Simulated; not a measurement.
Coulomb parameter of the 5f shell of the uranium ion U+ in the model configuration [Rn] 5f4 7s1, as a second difference U = [E(n + 0.5) + E(n - 0.5) - 2 E(n)] / (0.5)^2 with all orbitals relaxed. "Bare": the charge of the atom changes with n. "Screened": the 7s shell takes up the change at fixed total charge, which measures U(5f,5f) + U(7s,7s) - 2 U(5f,7s). Calculated with a radial shooting solver on a logarithmic mesh with Libxc functionals: scalar-relativistic Kohn-Sham, PBE, spin-unpolarised, spherical densities, finite nucleus; Fermi nuclear charge, rms radius 5.8571 fm.

[
 {"case": "start", "configuration": "[Rn] 5f4 7s1", "E - E(n) (eV)": "0.000"},
 {"case": "bare +0.5", "configuration": "[Rn] 5f4.5 7s1", "E - E(n) (eV)": "-2.163"},
 {"case": "bare -0.5", "configuration": "[Rn] 5f3.5 7s1", "E - E(n) (eV)": "4.622"},
 {"case": "screened +0.5", "configuration": "[Rn] 5f4.5 7s0.5", "E - E(n) (eV)": "1.307"},
 {"case": "screened -0.5", "configuration": "[Rn] 5f3.5 7s1.5", "E - E(n) (eV)": "-0.699"}
]

U(bare) = 9.835 eV, U(screened by 7s) = 2.429 eV, against the Slater integral F0(5f,5f) = 15.907 eV with frozen orbitals.

Run times: 5 timed runs behind this needed 0.31 to 0.35 s of wall time each (median 0.33 s), on one thread (processor not recorded).
